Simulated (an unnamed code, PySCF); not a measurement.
Noncovalent pair: GeH3I (SMILES [GeH3][I]) (first 5 atoms) with CH4 (SMILES C); geometry from B3LYP-D3(BJ)/def2-TZVP, rigid monomers moved along the line of their centres of mass till Ge1···C6 is 5.31 Å.
(charge 0, multiplicity 1):
```json
[
 {"atom": "Ge", "x (Å)": "-0.9660", "y (Å)": "1.1365", "z (Å)": "0.7584"},
 {"atom": "I", "x (Å)": "0.2171", "y (Å)": "-0.9970", "z (Å)": "0.0510"},
 {"atom": "H", "x (Å)": "0.0675", "y (Å)": "2.0284", "z (Å)": "1.4540"},
 {"atom": "H", "x (Å)": "-1.5092", "y (Å)": "1.7979", "z (Å)": "-0.5139"},
 {"atom": "H", "x (Å)": "-2.0998", "y (Å)": "0.7416", "z (Å)": "1.7102"},
 {"atom": "C", "x (Å)": "0.2165", "y (Å)": "0.0341", "z (Å)": "5.8191"},
 {"atom": "H", "x (Å)": "0.5965", "y (Å)": "-0.5550", "z (Å)": "4.9858"},
 {"atom": "H", "x (Å)": "0.5955", "y (Å)": "-0.3740", "z (Å)": "6.7549"},
 {"atom": "H", "x (Å)": "0.5458", "y (Å)": "1.0673", "z (Å)": "5.7162"},
 {"atom": "H", "x (Å)": "-0.8722", "y (Å)": "-0.0026", "z (Å)": "5.8232"}
]
```

Interaction energies are E(AB) − E(A) − E(B) at the monomers' geometry in the complex; basis-set methods are counterpoise corrected.

Frozen-core correlation. Filled d and f shells under p-block atoms count as core. CBS(a, b) extrapolates the correlation energy as X⁻³ and adds the Hartree–Fock energy of set b.

The values were computed with the unnamed code; PySCF for the dispersion terms. Values without a source in brackets are computed. In def2 rows elements past Kr take small-core potentials, without spin–orbit coupling.

PBE/def2-TZVPPD gives -0.6 kJ/mol for the interaction energy.

Q: Predict the shift from PBE, with its sign, for: PBE-D3(BJ)/def2-TZVPPD, r2SCAN/def2-TZVPPD, B3LYP/def2-TZVPPD, wB97M-V/def2-TZVPPD, MP2/CBS(def2-SVPD, def2-TZVPPD), MP2/CBS(def2-SVPD, def2-TZVPPD) + ΔCCSD(T)/def2-SVPD.

A: PBE-D3(BJ)/def2-TZVPPD -1.1; r2SCAN/def2-TZVPPD 0.1; B3LYP/def2-TZVPPD 0.8; wB97M-V/def2-TZVPPD -0.7; MP2/CBS(def2-SVPD, def2-TZVPPD) -0.7; MP2/CBS(def2-SVPD, def2-TZVPPD) + ΔCCSD(T)/def2-SVPD -0.7 kJ/mol. 2 of 6 lie above PBE; the widest gap is to PBE-D3(BJ)/def2-TZVPPD.
